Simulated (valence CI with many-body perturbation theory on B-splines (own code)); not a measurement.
Values are calculated unless marked as measured or tabulated.
Sensitivity of CI+MBPT for Cm63+

Method: valence CI with perturbative core correlation (CI+MBPT): five valence electrons over a frozen Dirac-Fock core [Ar] 3d10, radial functions for each j: 6 s, 6 p, 5 d, 3 f, 1 g, with the one-electron correlation potential Σ1, the two-electron term Σ2, the three-electron term Σ3, Breit, model QED; selected CI, second order for the rest, scaled by the run's own slope (own B-spline code, finite nucleus).

No measured spectrum was set against this ion. As an estimate, large intervals hold to a few tenths of a per cent, small ones and those within an open d or f shell to about a per cent. Among the levels kept, up to 410 cm⁻¹ of a level comes from second order outside the variational space, and about a tenth of that is noise between levels of different J, which matters for small intervals.

The reference run has the lowest level (4s^2 4p1/2^2 4p3/2) J=3/2 and an ionisation energy of 4319.40 eV. Its largest variational space holds 10000 state functions.

Levels are named by their leading jj configuration (3d3/2^4 stands for four electrons in 3d with j = 3/2), which in mixed levels can hold well under half, so a name can repeat and another be missing. Letters in brackets count levels of one name in rising energy.

Changed runs:
A. shift of the energy in Σ1 (hartree) 0 → 51.378; scale of Σ1 1 → 0
B. scale of Σ2 1 → 0.8
C. Breit term on → off; QED terms on → off
D. highest l in the core sums 6 → 2 (bad on purpose)

Excitation energies of the reference run in cm⁻¹, and shifts in cm⁻¹:

| Level | Reference | A | B | C | D |
| --- | --- | --- | --- | --- | --- |
| (4s^2 4p1/2^2 4d3/2) J=3/2 | 1898340 | +3065 | +479 | +10997 | +1387 |
| (4s^2 4p1/2^2 4d5/2) J=5/2 | 2620910 | +1393 | +1292 | +21041 | +4318 |
| (4s^2 4p1/2 4p3/2^2) J=3/2 | 3081570 | -4353 | -811 | +32462 | -2389 |
| (4s^2 4p1/2 4p3/2^2) J=5/2 | 3142670 | -4348 | -671 | +33708 | -1879 |
| (4s^2 4p1/2 4p3/2^2) J=1/2 | 3224110 | -4360 | -485 | +31986 | -1265 |
| (4s 4p1/2^2 4p3/2^2) J=5/2 | 4386350 | -2702 | -572 | +37423 | -2087 |
| (4s 4p1/2^2 4p3/2^2) J=1/2 | 4566690 | -2690 | +95 | +36084 | +510 |
| (4s 4p1/2^2 4p3/2^2) J=3/2 | 4582000 | -2622 | +548 | +37046 | +2517 |
| (4s^2 4p1/2^2 4f5/2) J=5/2 | 4692270 | +2059 | +1326 | +28075 | +9813 |
| (4s^2 4p1/2^2 4f7/2) J=7/2 | 4914070 | +816 | +1299 | +34826 | +9047 |
| (4s^2 4p1/2 4p3/2 4d3/2) J=5/2 [a] | 4966110 | -1282 | -392 | +45009 | -1022 |
| (4s^2 4p1/2 4p3/2 4d3/2) J=3/2 [a] | 4976770 | -1304 | -214 | +44238 | -296 |
| Ionisation energy (eV) | 4319.40 | -1.70 | -0.11 | +4.68 | -0.37 |

Timing: 5 timed runs behind this took 27 to 37 s of wall time each (median 36 s), on one thread of Arm Neoverse V1. The hosts were shared with other jobs, which can slow a run.
